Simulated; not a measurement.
Results of a calculation; reference values are marked as such.
All-electron atom: Ga IV in [Ne] 3s2 3p5 3d10 4p1 (not the ground configuration).

Level of theory: Dirac Kohn-Sham, HCTH/407, spin-unpolarised, spherical densities, finite nucleus; open shells fill j = l - 1/2 first; Fermi nuclear charge, rms radius 3.9973 fm (a radial shooting solver on a logarithmic mesh with Libxc functionals).

Energy parts (eV):
total: -52767.058
kinetic: 53809.371
electron-nucleus: -126094.933
Hartree: 21570.581
exchange-correlation: -2052.077

Orbitals (lengths in bohr, moments of r in powers of bohr; <r^-3> diverges for s and p1/2; r(90%) holds 90 % of the orbital's charge):
orbital  occ.  eigenvalue (eV)  <r^-3>  r(90%)   <1/r>      <r>
1s1/2       2        -10273.65       -  0.0869   31.28  0.04863
2s1/2       2        -1311.493       -   0.337   6.889   0.2175
2p1/2       2        -1168.166       -   0.308   6.851   0.1881
2p3/2       4        -1140.443   862.7   0.313   6.676   0.1916
3s1/2       2        -194.6937       -   0.965   2.210   0.6462
3p1/2       2        -147.8041       -    1.02   2.087   0.6620
3p3/2       3        -144.0859   116.7    1.03   2.046   0.6720
3d3/2       4         -64.5741   13.15    1.24   1.747   0.7392
3d5/2       6         -64.0604   12.81    1.24   1.736   0.7434
4s1/2       0         -40.0837       -    2.77  0.7016    1.886
4p1/2       1         -30.3665       -    3.23  0.5992    2.180
4p3/2       0         -30.0161   11.08    3.27  0.5912    2.205
4d3/2       0         -17.4302  0.8563    4.54  0.4139    3.097
4d5/2       0         -17.3972  0.8423    4.55  0.4132    3.104

The highest occupied level is 4p1/2 at -30.366 eV. The configuration is held as typed, so some empty levels lie below it. Summed over all electrons, <r^2> = 16.30 bohr^2, which gives a Langevin (diamagnetic) susceptibility term of -12.9 x 10^-6 cm^3/mol. The density falls to 0.001 e/bohr^3 at r = 3.36 bohr. The electron density at the nucleus is 2.816e+04 e/bohr^3.

The calculation behind this needed 0.18 s (wall time) on one thread (processor not recorded).
